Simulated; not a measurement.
All-electron atom: La I in [Xe] 5d2 7s1 (not the ground configuration). Calculated with a radial shooting solver on a logarithmic mesh with Libxc functionals: scalar-relativistic Kohn-Sham, BLYP, spin-polarised, spherical densities, finite nucleus; open shells are filled with parallel spins first (spin-orbit coupling, left out, can overturn this in heavy ions); Fermi nuclear charge, rms radius 4.855 fm.

Normalised radial functions P(r) = r R(r), r in bohr:

```
   r/bohr * 5d up, o 7s up (the largest magnitude, 0.601, reaches the edge; | marks zero, & curves that meet)
   0.0047                             *o
 0.007718                             *o
  0.01278                             *o
  0.02115                             *o
  0.03473                             o*
  0.05749                            o| *
   0.0944                            o|    *
   0.1563                             |o      *
   0.2587                             |o  *
   0.4248                     *     o |
   0.7031                   *        o|
    1.164                             |   o     *
    1.911                            o|                          *
    3.164                      o      |                       *
    5.195                             o         *
      8.6                             | *             o
    14.24                             *         o
    23.38                             *o
```

5d up: eigenvalue -4.610 eV, 2 radial nodes at r = 0.305, 0.952 bohr, <r> = 2.91 bohr, 90 % of the charge inside 4.51 bohr. 7s up: eigenvalue -1.185 eV, 6 radial nodes at r = 0.0309, 0.122, 0.321, 0.750, 1.83, 5.12 bohr, <r> = 10.7 bohr, 90 % of the charge inside 14.8 bohr.

Timing: the calculation behind this needed 0.96 s of wall time on one thread (processor not recorded).
